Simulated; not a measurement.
`FC[SiH2][SeH]` + `FC1C[SiH2]1` → `FC1([SeH])C[SiH2]1` + `FC[SiH3]` at 700 K and 1 bar (formal exchange of groups at the Se–Si bond).

Gas-phase electronic energies from the program, PBE0-D4/def2-TZVP geometries. CCSD(T)/CBS is the MP2 limit (def2-TZVPP, def2-QZVPP) plus CCSD(T) − MP2 in def2-TZVPP, frozen cores. For Se outer-core shells are correlated without core-valence functions, which leaves a few kJ/mol of doubt a bond. Scalar relativity is left out up to krypton. Each species was taken in one conformer, which may not be the lowest.

```tsv
species	CCSD(T)/CBS energy (Eh)	H − E (kJ/mol)	S (J/(mol·K))
`FC[SiH2][SeH]`	-2830.64501	215.3	452.6
`FC1C[SiH2]1`	-467.91941	224.9	390.2
`FC1([SeH])C[SiH2]1`	-2868.62362	235.8	463.4
`FC[SiH3]`	-429.90570	197.7	370.6
```

H − E and S are ideal-gas, rigid-rotor, harmonic terms from PBE0-D4/def2-TZVP, for one conformer and one mirror image of each species. 1 Eh = 2625.50 kJ/mol, R = 8.31446 J/(mol·K).

Task: By hand: ΔE, ΔH, ΔS and ΔG.

Result: ΔE = (-2868.62362) + (-429.90570) − (-2830.64501) − (-467.91941) = 0.03510 Eh = 92.2 kJ/mol. Δ(H − E) = 235.8 + 197.7 − 215.3 − 224.9 = -6.7, so ΔH = 85.5 kJ/mol. ΔS = 463.4 + 370.6 − 452.6 − 390.2 = -8.8 J/(mol·K). ΔG = 85.5 − 700 × (-8.8)/1000 = 91.7 kJ/mol.

Task: By hand: the equilibrium constant, and the temperature at which ΔG would vanish if ΔH and ΔS stayed fixed.

Result: log₁₀ K = −ΔG/(RT ln 10) = -6.8. ΔH and −TΔS have one sign here, so there is no such temperature.

The number of gas molecules stays the same, so ΔS is small and ΔH decides. A doubt of 5 kJ/mol in ΔE shifts log₁₀ K by 0.4 here. Other conformers and mirror images would add mixing entropy, several J/(mol·K) or more a flexible species. These are equilibria of isolated gas molecules and say nothing of rates. Largest T1 diagnostic: 0.012 (customary marks: 0.02 for closed shells, 0.045 for open ones).

ΔS is within the doubt of such terms, so its sign, and with it that verdict, could turn.

Wall-clock times of runs on species here (8 to 10 atoms): PBE0-D4/def2-TZVPP single point (4 runs), 1.7 to 4.2 s each; MP2/def2-QZVPP single point (4 runs), 10 to 31 s each; PBE0-D4/def2-TZVP relaxation (4 runs), 13 to 44 s each; CCSD(T)/def2-TZVPP single point (4 runs), 23 s to 4.7 min each; PBE0-D4/def2-TZVP vibrational analysis (4 runs), 55 s to 3.4 min each. They ran on 2 to 4 threads of Arm Neoverse V1 or Arm Neoverse V2 (where recorded). Some hosts were shared with other jobs. The program was a development build.
